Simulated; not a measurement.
Values are calculated unless marked as measured or tabulated.
Fm33+, configuration [Kr] 4d10 4f14 5s2 5p5. Level of theory: Dirac Kohn-Sham, relativistic LDA (MacDonald-Vosko exchange, VWN5 correlation), spin-unpolarised, spherical densities, finite nucleus; open shells fill j = l - 1/2 first; Fermi nuclear charge, rms radius 5.89 fm (estimated from 0.836 A^(1/3) + 0.57 fm) (a radial shooting solver on a logarithmic mesh with Libxc functionals).

Unscreened Slater integrals over Kohn-Sham orbitals (eV). Large and small components are both included. Empty in this configuration: 5d3/2.

F0(5p3/2,5p3/2): 40.706
F2(5p3/2,5p3/2): 21.806
F0(5p3/2,5p1/2): 42.569
G2(5p3/2,5p1/2): 21.012
F0(5p3/2,5s1/2): 42.843
G1(5p3/2,5s1/2): 27.015
F0(5p3/2,4f7/2): 49.859
F2(5p3/2,4f7/2): 16.285
G2(5p3/2,4f7/2): 4.7119
G4(5p3/2,4f7/2): 4.5115
F0(5p3/2,5d3/2): 40.066
F2(5p3/2,5d3/2): 21.233
G1(5p3/2,5d3/2): 26.922
G3(5p3/2,5d3/2): 17.266
F0(5p1/2,5p1/2): 44.913
F0(5p1/2,5s1/2): 45.248
G1(5p1/2,5s1/2): 31.121
F0(5p1/2,4f7/2): 53.957
G4(5p1/2,4f7/2): 5.8458
F0(5p1/2,5d3/2): 41.824
G1(5p1/2,5d3/2): 26.165
F0(5s1/2,5s1/2): 45.600
F0(5s1/2,4f7/2): 54.548
G3(5s1/2,4f7/2): 6.3335
F0(5s1/2,5d3/2): 42.079
G2(5s1/2,5d3/2): 20.184
F0(4f7/2,4f7/2): 82.469
F2(4f7/2,4f7/2): 43.314
F4(4f7/2,4f7/2): 28.166
F6(4f7/2,4f7/2): 20.573
F0(4f7/2,5d3/2): 48.843
F2(4f7/2,5d3/2): 15.471
G3(4f7/2,5d3/2): 4.8053
G5(4f7/2,5d3/2): 4.0928
F0(5d3/2,5d3/2): 39.482
F2(5d3/2,5d3/2): 20.803

Run time: the calculation behind this took 0.13 s on one thread (processor not recorded).
